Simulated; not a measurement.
Values are calculated unless marked as measured or tabulated.
Sg II, configuration [Rn] 5f12 6d3 7s2 7p2 (not the ground configuration).

Level of theory: Dirac Kohn-Sham, PBE, spin-unpolarised, spherical densities, finite nucleus; open shells are shared between the two j in proportion to 2j + 1; Fermi nuclear charge, rms radius 5.97 fm (estimated from 0.836 A^(1/3) + 0.57 fm) (a radial shooting solver on a logarithmic mesh with Libxc functionals).

Energy parts (eV):
| part | energy |
|---|---|
| total | -1108657.48 |
| kinetic | 1495465.43 |
| electron-nucleus | -2986837.48 |
| Hartree | 399781.50 |
| exchange-correlation | -17066.93 |

Orbitals (lengths in bohr, moments of r in powers of bohr; r(max) is where P^2 peaks):
| orbital | occ. | eigenvalue (eV) | <r> | r(max) |
|---|---|---|---|---|
| 1s1/2 | 2 | -165147.0 | 0.01088 | 0.006081 |
| 2s1/2 | 2 | -32703.29 | 0.04470 | 0.03845 |
| 2p1/2 | 2 | -31772.19 | 0.03523 | 0.02596 |
| 2p3/2 | 4 | -23801.84 | 0.04757 | 0.03693 |
| 3s1/2 | 2 | -8641.275 | 0.1176 | 0.1098 |
| 3p1/2 | 2 | -8195.775 | 0.1093 | 0.1004 |
| 3p3/2 | 4 | -6293.240 | 0.1313 | 0.1218 |
| 3d3/2 | 4 | -5594.931 | 0.1122 | 0.09255 |
| 3d5/2 | 6 | -5248.124 | 0.1184 | 0.09793 |
| 4s1/2 | 2 | -2406.384 | 0.2528 | 0.2431 |
| 4p1/2 | 2 | -2193.227 | 0.2488 | 0.2377 |
| 4p3/2 | 4 | -1663.350 | 0.2897 | 0.2774 |
| 4d3/2 | 4 | -1329.642 | 0.2820 | 0.2635 |
| 4d5/2 | 6 | -1239.312 | 0.2933 | 0.2741 |
| 4f5/2 | 6 | -800.1261 | 0.2737 | 0.2262 |
| 4f7/2 | 8 | -774.1967 | 0.2790 | 0.2307 |
| 5s1/2 | 2 | -606.7937 | 0.5061 | 0.4888 |
| 5p1/2 | 2 | -514.8822 | 0.5173 | 0.4956 |
| 5p3/2 | 4 | -369.8549 | 0.6000 | 0.5720 |
| 5d3/2 | 4 | -235.3597 | 0.6432 | 0.5972 |
| 5d5/2 | 6 | -214.0935 | 0.6694 | 0.6198 |
| 6s1/2 | 2 | -114.9964 | 1.061 | 0.9899 |
| 6p1/2 | 2 | -84.0848 | 1.145 | 1.050 |
| 5f5/2 | 5.14286 | -59.6858 | 0.8210 | 0.6901 |
| 6p3/2 | 4 | -56.1777 | 1.371 | 1.241 |
| 5f7/2 | 6.85714 | -55.7184 | 0.8406 | 0.7037 |
| 6d3/2 | 1.2 | -21.0315 | 1.808 | 1.520 |
| 7s1/2 | 2 | -18.8434 | 2.538 | 2.272 |
| 6d5/2 | 1.8 | -18.7098 | 1.914 | 1.600 |
| 7p1/2 | 0.666667 | -12.0805 | 3.001 | 2.628 |
| 7p3/2 | 1.33333 | -8.7552 | 3.648 | 3.192 |

The highest occupied level is 7p3/2 at -8.755 eV. Summed over all electrons, <r^2> = 87.60 bohr^2, which gives a Langevin (diamagnetic) susceptibility term of -69.4 x 10^-6 cm^3/mol.

Cost: the calculation behind this took 0.27 s of wall time on one thread (processor not recorded).
